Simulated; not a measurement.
Reactions of `CB(O)Br`.

Isolated molecules relaxed with PBE0-D4/def2-TZVP; ΔE leaves out vibrations. CCSD(T)/CBS adds triple-zeta CCSD(T) − MP2 to the extrapolated MP2 energy (def2 sets, frozen cores). This one scheme is used for every species. Functionals use def2-TZVPP. Elements past krypton have def2 core potentials. For Br, Ge, In, Mg outer-core shells are correlated without core-valence functions, which leaves a few kJ/mol of doubt a bond. Scalar relativity is left out up to krypton. One conformer a species, not always the lowest.

```json
{"reaction": "`CB(O)Br` + `CO[Si]O` → `COB(O)Br` + `C[Si]O`", "CCSD(T)/CBS(def2) (eV)": "?"}
{"reaction": "`CB(O)Br` + `C[CH2][Ge][Cl]` → `CCB(O)Br` + `[CH3][Ge][Cl]`", "CCSD(T)/CBS(def2) (eV)": "0.09"}
{"reaction": "`CB(O)Br` + H₂ → `CBO` + HBr", "CCSD(T)/CBS(def2) (eV)": "0.76"}
{"reaction": "`CB(O)Br` + `C[S][Mg][OH]` → `CSB(C)Br` + `[OH][Mg][OH]`", "CCSD(T)/CBS(def2) (eV)": "?"}
{"reaction": "`CB(O)Br` + `[CH3][AlH][CH3]` → `CB(C)O` + `[CH3][AlH][Br]`", "CCSD(T)/CBS(def2) (eV)": "-0.92"}
{"reaction": "`CB(O)Br` + disilane → `CB(O)[SiH2][SiH3]` + HBr", "CCSD(T)/CBS(def2) (eV)": "1.14"}
{"reaction": "`CB(O)Br` + `FC[SiH3]` → `CB(Br)CF` + silanol", "CCSD(T)/CBS(def2) (eV)": "0.31"}
{"reaction": "`CB(O)Br` + `BCC(F)Br` → `BCB(C)O` + `FC(Br)Br`", "CCSD(T)/CBS(def2) (eV)": "?"}
{"reaction": "`CB(O)Br` + `B/C(C)=C/Cl` → `BB(O)Br` + `CC(C)=CCl`", "CCSD(T)/CBS(def2) (eV)": "0.90"}
{"reaction": "`CB(O)Br` + `C[NH][In]([Cl])[Cl]` → `CNB(C)O` + `[Cl][In]([Cl])[Br]`", "CCSD(T)/CBS(def2) (eV)": "-1.33"}
```

Fill in the missing values. (Best estimate.)

The program gave: `CB(O)Br` + `CO[Si]O` → `COB(O)Br` + `C[Si]O`: +0.49 eV; `CB(O)Br` + `C[S][Mg][OH]` → `CSB(C)Br` + `[OH][Mg][OH]`: +0.44 eV; `CB(O)Br` + `BCC(F)Br` → `BCB(C)O` + `FC(Br)Br`: +1.26 eV.

Largest T1 diagnostic: 0.014, for `CO[Si]O`.

Wall-clock times of runs on species here (2 to 14 atoms): PBE0-D4/def2-TZVPP single point (30 runs), 0.05 to 5.5 s each on 2 to 4 threads; PBE0-D4/def2-TZVP relaxation (30 runs), 0.15 s to 1.8 min each on 2 to 4 threads; CCSD(T)/def2-TZVPP single point (30 runs), 0.1 s to 7.2 min each on 2 to 4 threads, plus one NVIDIA H100 GPU for one of the runs; PBE0-D4/def2-TZVP vibrational analysis (23 runs), 0.15 s to 3.3 min each on 2 to 4 threads. They ran on various AMD EPYC, Arm Neoverse and Intel Xeon processors (where recorded). Some hosts and some GPUs were shared, and the program was a development build.
